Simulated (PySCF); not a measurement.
## AtN: mean field, correlation and small terms against distance

State: ³Σ⁻, triplet, unpaired electrons π ↑↑. ROHF-based CCSD(T) in PySCF 2.14 with At cc-pVTZ-PP with ECP60, N cc-pVTZ and At cc-pVQZ-PP with ECP60, N cc-pVQZ (frozen core orbitals: 10; scalar-relativistic core potentials). Correlation energies are extrapolated as n⁻³ (n = 3, 4), Hartree–Fock as (n+1)·exp(−9√n). CV is the change on freezing 4 orbitals instead, in At cc-pwCVTZ-PP with ECP60, N cc-pwCVTZ. All energies in eV from At + N.

```json
{"R (Å)": "1.9165", "HF/CBS": "0.952", "CCSD corr.": "-2.018", "(T)": "-0.2473", "CV": "-0.0809", "total": "-1.395"}
{"R (Å)": "1.9998", "HF/CBS": "0.652", "CCSD corr.": "-1.948", "(T)": "-0.2480", "CV": "-0.0565", "total": "-1.601"}
{"R (Å)": "2.0832", "HF/CBS": "0.536", "CCSD corr.": "-1.899", "(T)": "-0.2498", "CV": "-0.0391", "total": "-1.652"}
{"R (Å)": "2.1665", "HF/CBS": "0.551", "CCSD corr.": "-1.872", "(T)": "-0.2533", "CV": "-0.0267", "total": "-1.601"}
{"R (Å)": "2.2707", "HF/CBS": "0.697", "CCSD corr.": "-1.870", "(T)": "-0.2611", "CV": "-0.0157", "total": "-1.450"}
{"R (Å)": "2.3748", "HF/CBS": "0.932", "CCSD corr.": "-1.901", "(T)": "-0.2730", "CV": "-0.0080", "total": "-1.250"}
```

A fit to the total gives Re = 2.0769 Å, De = 1.652 eV, ωe = 557.3 cm⁻¹, Be = 0.2977 cm⁻¹ (masses 209.9871 and 14.0031 u).

**Question.** At R = 2.0832 Å the CCSD correlation energy is -0.296520 hartree in the smaller basis and -0.323192 in the larger. Extrapolate it.

**Answer.** (4³·E4 − 3³·E3)/(4³ − 3³) = -0.34266 hartree; the larger basis holds 94.3 % of it.

The T1 diagnostic is 0.048, large enough to doubt a single reference. The state was picked by a PBE0 search and need not be the measured ground state. Spin–orbit coupling, excitations beyond (T) and corrections to the Born–Oppenheimer picture are left out, and spin–orbit coupling matters for open p, d or f shells this heavy.
